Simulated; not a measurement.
`c1sc(-c2sc(-c3sc(-c4sc(-c5sc(-c6sc(-c7sc(-c8scc9c8OCCO9)c8c7OCCO8)c7c6OCCO7)c6c5OCCO6)c5c4OCCO5)c4c3OCCO4)c3c2OCCO3)c2c1OCCO2` with charge +1. The state is a doublet with charge 1. Geometry PBE-D4/def2-SVP, that of the neutral singlet; atoms count from 1.

```xyz
106

C    -2.732  -12.560    5.982
S    -3.862  -11.279    6.296
C    -3.062  -10.186    5.171
C    -3.533   -8.856    4.912
S    -2.772   -7.793    3.736
C    -3.911   -6.486    4.047
C    -3.781   -5.229    3.367
S    -2.191   -4.606    2.930
C    -2.866   -3.156    2.190
C    -2.054   -2.157    1.568
S    -2.733   -0.694    0.853
C    -1.145   -0.097    0.369
C    -0.970    1.129   -0.346
S     0.598    1.672   -0.935
C    -0.077    3.133   -1.653
C     0.777    4.078   -2.312
S     2.444    4.293   -1.782
C     2.786    5.475   -3.042
C     4.064    6.101   -3.188
S     4.383    7.333   -4.409
C     6.050    7.543   -3.878
C     6.952    8.455   -4.520
S     8.637    8.625   -4.037
C     8.954    9.813   -5.264
C     7.825   10.073   -6.016
C     6.692    9.306   -5.595
O     5.466    9.401   -6.194
C     5.543   10.032   -7.474
C     6.415   11.281   -7.409
O     7.761   10.956   -7.060
C     6.318    6.689   -2.807
C     5.213    5.884   -2.424
O     5.273    4.983   -1.397
C     6.405    5.208   -0.553
C     7.662    5.448   -1.380
O     7.532    6.626   -2.180
C     1.632    5.691   -3.801
C     0.511    4.907   -3.405
O    -0.675    4.936   -4.081
C    -0.553    5.552   -5.362
C     0.259    6.838   -5.278
O     1.595    6.562   -4.855
C    -1.459    3.174   -1.446
C    -1.952    2.048   -0.726
O    -3.273    1.890   -0.410
C    -4.114    2.771   -1.155
C    -3.531    4.179   -1.174
O    -2.266    4.204   -1.834
C    -0.158   -1.006    0.760
C    -0.663   -2.152    1.426
O     0.142   -3.156    1.887
C     1.514   -2.759    1.948
C     1.925   -2.023    0.677
O     1.175   -0.816    0.520
C    -4.257   -3.174    2.318
C    -4.773   -4.335    2.960
O    -6.113   -4.557    3.098
C    -6.873   -3.361    2.937
C    -6.420   -2.586    1.705
O    -5.057   -2.174    1.837
C    -4.842   -6.881    5.011
C    -4.632   -8.211    5.480
O    -5.423   -8.796    6.430
C    -6.642   -8.078    6.632
C    -6.372   -6.581    6.728
O    -5.826   -6.077    5.509
C    -1.966  -10.832    4.600
C    -1.779  -12.175    5.058
O    -0.760  -12.966    4.603
C     0.256  -12.209    3.943
C    -0.348  -11.195    2.978
O    -1.144  -10.239    3.682
H    -2.816  -13.525    6.492
H     9.946   10.265   -5.371
H     4.506   10.289   -7.765
H     5.960    9.320   -8.224
H     6.455   11.781   -8.397
H     5.988   11.994   -6.666
H     6.515    4.305    0.078
H     6.216    6.086    0.108
H     8.541    5.605   -0.725
H     7.856    4.566   -2.034
H    -0.066    4.850   -6.079
H    -1.583    5.759   -5.713
H     0.335    7.325   -6.270
H    -0.227    7.545   -4.567
H    -5.105    2.758   -0.662
H    -4.227    2.396   -2.199
H    -3.425    4.552   -0.128
H    -4.193    4.871   -1.731
H     2.108   -3.685    2.077
H     1.679   -2.101    2.833
H     1.769   -2.684   -0.207
H     2.992   -1.731    0.719
H    -6.772   -2.720    3.843
H    -7.933   -3.669    2.836
H    -6.536   -3.221    0.796
H    -7.019   -1.664    1.574
H    -7.085   -8.462    7.572
H    -7.346   -8.282    5.793
H    -5.672   -6.382    7.572
H    -7.313   -6.024    6.909
H     0.891  -12.936    3.399
H     0.887  -11.679    4.694
H     0.446  -10.626    2.456
H    -0.971  -11.722    2.218
```

Single mean-field runs in def2-SVP are fitted with def2-universal-jkfit.

(1) Estimate the Mulliken populations of the heavy atoms from the PBE0/def2-SVP orbitals of the program.

(2) Where does the spin sit?

(3) And the Mayer bond orders between heavy atoms (over 0.3, the first 40 of 87)?

Answers

(1) 
```
atom  charge (e)  spin (α − β)
  C1       -0.16          0.06
  S2        0.17          0.00
  C3       -0.16         -0.02
  C4       -0.12          0.08
  S5        0.20         -0.01
  C6       -0.19          0.00
  C7       -0.17          0.11
  S8        0.20         -0.02
  C9       -0.13          0.02
 C10       -0.12          0.10
 S11        0.23         -0.03
 C12       -0.13          0.06
 C13       -0.13          0.06
 S14        0.20         -0.02
 C15       -0.17          0.09
 C16       -0.18          0.04
 S17        0.20         -0.02
 C18       -0.12          0.09
 C19       -0.14          0.00
 S20        0.23         -0.01
 C21       -0.12          0.10
 C22       -0.17         -0.03
 S23        0.17          0.00
 C24       -0.15          0.07
 C25        0.20         -0.03
 C26        0.15          0.05
 O27       -0.35          0.01
 C28        0.12          0.00
 C29        0.12          0.00
 O30       -0.34          0.00
 C31        0.16         -0.03
 C32        0.17          0.05
 O33       -0.35          0.01
 C34        0.12          0.00
 C35        0.12          0.00
 O36       -0.35          0.00
 C37        0.12         -0.01
 C38        0.24          0.03
 O39       -0.33          0.01
 C40        0.12          0.00
 C41        0.12          0.00
 O42       -0.35          0.00
 C43        0.24          0.00
 C44        0.13          0.03
 O45       -0.35          0.01
 C46        0.12          0.00
 C47        0.12          0.00
 O48       -0.33          0.01
 C49        0.17          0.03
 C50        0.16          0.00
 O51       -0.35          0.01
 C52        0.12          0.00
 C53        0.12          0.00
 O54       -0.35          0.01
 C55        0.14          0.05
 C56        0.23         -0.02
 O57       -0.33          0.00
 C58        0.12          0.00
 C59        0.12          0.00
 O60       -0.35          0.01
 C61        0.25          0.04
 C62        0.12         -0.03
 O63       -0.35          0.00
 C64        0.12          0.00
 C65        0.12          0.00
 O66       -0.33          0.01
 C67        0.15          0.04
 C68        0.20         -0.02
 O69       -0.34          0.00
 C70        0.12          0.00
 C71        0.12          0.00
 O72       -0.36          0.01
```
Mulliken values depend strongly on the basis.

(2) Summed by element: C 1.01, S -0.11, O 0.09, H 0.01, of 1 unpaired in all. Largest on single atoms: C7 0.11, C21 0.10, C10 0.10.

(3) C1–S2 1.13 (1.74 Å); C1–C68 1.50 (1.38 Å); S2–C3 1.12 (1.76 Å); C3–C4 1.24 (1.43 Å); C3–C67 1.42 (1.40 Å); C4–S5 1.11 (1.76 Å); C4–C62 1.43 (1.40 Å); S5–C6 1.08 (1.76 Å); C6–C7 1.17 (1.44 Å); C6–C61 1.44 (1.40 Å); C7–S8 1.10 (1.76 Å); C7–C56 1.43 (1.40 Å); S8–C9 1.08 (1.76 Å); C9–C10 1.31 (1.43 Å); C9–C55 1.38 (1.40 Å); C10–S11 1.08 (1.76 Å); C10–C50 1.37 (1.40 Å); S11–C12 1.07 (1.76 Å); C12–C13 1.32 (1.43 Å); C12–C49 1.36 (1.40 Å); C13–S14 1.08 (1.76 Å); C13–C44 1.37 (1.40 Å); S14–C15 1.09 (1.76 Å); C15–C16 1.20 (1.43 Å); C15–C43 1.41 (1.40 Å); C16–S17 1.08 (1.76 Å); C16–C38 1.41 (1.40 Å); S17–C18 1.10 (1.76 Å); C18–C19 1.29 (1.43 Å); C18–C37 1.39 (1.40 Å); C19–S20 1.07 (1.76 Å); C19–C32 1.39 (1.40 Å); S20–C21 1.10 (1.76 Å); C21–C22 1.25 (1.43 Å); C21–C31 1.41 (1.40 Å); C22–S23 1.12 (1.76 Å); C22–C26 1.41 (1.40 Å); S23–C24 1.13 (1.74 Å); C24–C25 1.50 (1.38 Å); C25–C26 1.19 (1.43 Å).
